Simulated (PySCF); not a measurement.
Isomers of C4H15NSSi2.

All values: PBE0/pcSseg-1 (PySCF) at GFN2-xTB geometries, gas phase, one conformer each.

Problem. Rank by the highest IAO charge on any atom, highest value first.
A. `[CH3:1][CH2:2][CH2:3][NH:4][Si@H:5]([SiH3:6])[S:7][CH3:8]` with C1–C2–C3–N4 -61°, C2–C3–N4–Si5 -76°, C3–N4–Si5–Si6 -58°, N4–Si5–S7–C8 180°
B. `[CH3:1][C:2]([CH3:3])([CH3:4])[S:5][SiH2:6][NH:7][SiH3:8]` with C2–S5–Si6–N7 -168°, S5–Si6–N7–Si8 -175°
C. `[CH3:1][CH2:2][Si@@H:3]([S:4][SiH3:5])[N:6]([CH3:7])[CH3:8]` with C1–C2–Si3–S4 147°, C2–Si3–S4–Si5 50°, C2–Si3–N6–C7 44°
D. `[CH3:1][S:2][C@@H:3]([CH3:4])[Si@@H:5]([CH3:6])[SiH2:7][NH2:8]` with C1–S2–C3–C4 80°, S2–C3–Si5–C6 176°, C3–Si5–Si7–N8 75°, Si5–Si7–N8–H -43° and 178°
E. `[CH3:1][S:2][Si@@H:3]([SiH3:4])[NH:5][CH:6]([CH3:7])[CH3:8]` with C1–S2–Si3–Si4 -49°, S2–Si3–N5–C6 -173°, Si3–N5–C6–C7 -87°

Solution. C (+0.942 e), B (+0.828 e), A (+0.692 e), E (+0.676 e), D (+0.606 e).

Problem. Rank by HOMO–LUMO gap, lowest first.
A. `[CH3:1][CH2:2][Si@@H:3]([S:4][SiH3:5])[N:6]([CH3:7])[CH3:8]` with C1–C2–Si3–S4 147°, C2–Si3–S4–Si5 50°, C2–Si3–N6–C7 44°
B. `[CH3:1][C:2]([CH3:3])([CH3:4])[S:5][SiH2:6][NH:7][SiH3:8]` with C2–S5–Si6–N7 -168°, S5–Si6–N7–Si8 -175°
C. `[CH3:1][CH2:2][CH2:3][NH:4][Si@H:5]([SiH3:6])[S:7][CH3:8]` with C1–C2–C3–N4 -61°, C2–C3–N4–Si5 -76°, C3–N4–Si5–Si6 -58°, N4–Si5–S7–C8 180°

Solution. C (6.12 eV), B (6.56 eV), A (6.80 eV).

Problem. Rank by dipole moment, lowest first.
A. `[CH3:1][C:2]([CH3:3])([CH3:4])[S:5][SiH2:6][NH:7][SiH3:8]` with C2–S5–Si6–N7 -168°, S5–Si6–N7–Si8 -175°
B. `[CH3:1][CH2:2][CH2:3][NH:4][Si@H:5]([SiH3:6])[S:7][CH3:8]` with C1–C2–C3–N4 -61°, C2–C3–N4–Si5 -76°, C3–N4–Si5–Si6 -58°, N4–Si5–S7–C8 180°
C. `[CH3:1][CH2:2][Si@@H:3]([S:4][SiH3:5])[N:6]([CH3:7])[CH3:8]` with C1–C2–Si3–S4 147°, C2–Si3–S4–Si5 50°, C2–Si3–N6–C7 44°
D. `[CH3:1][S:2][C@@H:3]([CH3:4])[Si@@H:5]([CH3:6])[SiH2:7][NH2:8]` with C1–S2–C3–C4 80°, S2–C3–Si5–C6 176°, C3–Si5–Si7–N8 75°, Si5–Si7–N8–H -43° and 178°
E. `[CH3:1][S:2][Si@@H:3]([SiH3:4])[NH:5][CH:6]([CH3:7])[CH3:8]` with C1–S2–Si3–Si4 -49°, S2–Si3–N5–C6 -173°, Si3–N5–C6–C7 -87°

Solution. A (1.09 D), B (1.34 D), D (1.86 D), E (2.29 D), C (2.56 D).

All values together:

| SMILES | μ (D) | HOMO (eV) | LUMO (eV) | lowest IAO charge (e) | highest IAO charge (e) | lowest Hirshfeld charge (e) | highest Hirshfeld charge (e) |
| --- | --- | --- | --- | --- | --- | --- | --- |
| CS[C@@H](C)[Si@@H](C)[SiH2]N | 1.86 | -6.34 | -0.18 | -0.839 (N) | +0.606 (Si) | -0.322 (N) | +0.272 (Si) |
| CC[Si@@H](S[SiH3])N(C)C | 2.56 | -6.48 | 0.32 | -0.548 (C) | +0.942 (Si) | -0.181 (S) | +0.368 (Si) |
| CC(C)(C)S[SiH2]N[SiH3] | 1.09 | -6.76 | -0.20 | -0.943 (N) | +0.828 (Si) | -0.332 (N) | +0.358 (Si) |
| CCCN[Si@H]([SiH3])SC | 1.34 | -6.61 | -0.48 | -0.669 (N) | +0.692 (Si) | -0.241 (N) | +0.276 (Si) |
| CS[Si@@H]([SiH3])NC(C)C | 2.29 | -6.70 | -0.20 | -0.682 (N) | +0.676 (Si) | -0.237 (N) | +0.275 (Si) |

Conformers: `[CH3:1][S:2][C@@H:3]([CH3:4])[Si@@H:5]([CH3:6])[SiH2:7][NH2:8]` with C1–S2–C3–C4 80°, S2–C3–Si5–C6 176°, C3–Si5–Si7–N8 75°, Si5–Si7–N8–H -43° and 178°; `[CH3:1][CH2:2][Si@@H:3]([S:4][SiH3:5])[N:6]([CH3:7])[CH3:8]` with C1–C2–Si3–S4 147°, C2–Si3–S4–Si5 50°, C2–Si3–N6–C7 44°; `[CH3:1][C:2]([CH3:3])([CH3:4])[S:5][SiH2:6][NH:7][SiH3:8]` with C2–S5–Si6–N7 -168°, S5–Si6–N7–Si8 -175°; `[CH3:1][CH2:2][CH2:3][NH:4][Si@H:5]([SiH3:6])[S:7][CH3:8]` with C1–C2–C3–N4 -61°, C2–C3–N4–Si5 -76°, C3–N4–Si5–Si6 -58°, N4–Si5–S7–C8 180°; `[CH3:1][S:2][Si@@H:3]([SiH3:4])[NH:5][CH:6]([CH3:7])[CH3:8]` with C1–S2–Si3–Si4 -49°, S2–Si3–N5–C6 -173°, Si3–N5–C6–C7 -87°.

Cost: 5 timed runs behind this (PBE0/pcSseg-1 NMR shielding; inputs of 23 atoms) took 58 s to 2.6 min of wall time each (median 96 s), on one thread of various Arm Neoverse and Intel Xeon processors. The hosts were shared with other jobs.
